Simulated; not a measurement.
OZn (SMILES [O]=[Zn]), singlet, at a GFN2-xTB geometry (such geometries of metal compounds can be far from the true shape).

Input for the program:
Input:
```yaml
crystal:
  periodic: [false, false, false]
  atoms:
    - {symbol: Zn, position_ang: [-0.00000000, -0.00000000, -0.33822725]}
    - {symbol: O, position_ang: [0.00000000, 0.00000000, 1.26835217]}
basis:
  gaussian:
    orbitals: 6-31G*
hamiltonian:
  xc: b3lyp
```

Task: Give the number of basis functions at the level the program with B3LYP/6-31G*.

Result: 51

Task: What total energy does B3LYP/6-31G* give?

Result: -1854.2230 Eh
